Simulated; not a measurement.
Values are calculated unless marked as measured or tabulated.
Question: These are the eigenvalues of the occupied orbitals of an atom or ion with whole-number occupations (eV). Code: a radial shooting solver on a logarithmic mesh with Libxc functionals. Model: non-relativistic Kohn-Sham, PBE, spin-polarised, spherical densities, point nucleus.

| orbital | eigenvalue |
|---|---|
| 1s up | -162565.7 |
| 1s down | -162565.7 |
| 2s up | -29573.87 |
| 2s down | -29573.86 |
| 2p up | -28826.74 |
| 2p down | -28826.73 |
| 3s up | -8078.980 |
| 3s down | -8078.972 |
| 3p up | -7694.563 |
| 3p down | -7694.552 |
| 3d up | -6975.603 |
| 3d down | -6975.593 |
| 4s up | -2339.373 |
| 4s down | -2339.359 |
| 4p up | -2147.830 |
| 4p down | -2147.816 |
| 4d up | -1787.216 |
| 4d down | -1787.202 |
| 4f up | -1278.010 |
| 4f down | -1277.997 |
| 5s up | -604.8177 |
| 5s down | -604.7921 |
| 5p up | -519.1065 |
| 5p down | -519.0795 |
| 5d up | -362.2979 |
| 5d down | -362.2674 |
| 5f up | -158.1210 |
| 5f down | -158.0816 |
| 6s up | -114.0006 |
| 6s down | -113.9264 |
| 6p up | -83.5791 |
| 6p down | -83.5007 |
| 6d up | -33.7945 |
| 6d down | -33.6354 |
| 7s up | -12.1709 |
| 7s down | -11.1695 |
| 7p up | -5.9011 |
| 7p down | -4.8599 |

Which element is it, and in what charge state? The configuration may be excited. Open shells, if any, are filled with parallel spins first.

Answer: Z = 116, livermorium, charge 0: Lv in [Rn] 5f14 6d10 7s2 7p4. The list shows which subshells hold electrons but not how many an open one holds; the 1s level, -5974.2 hartree, gives Z - s = 109.3 by -(Z - s)^2/2, which with screening narrows Z to a few neighbours, and the depths of the outer levels then fix element, charge and occupations together.

Timing: the run behind this needed 0.34 s (wall time) on one thread (processor not recorded).
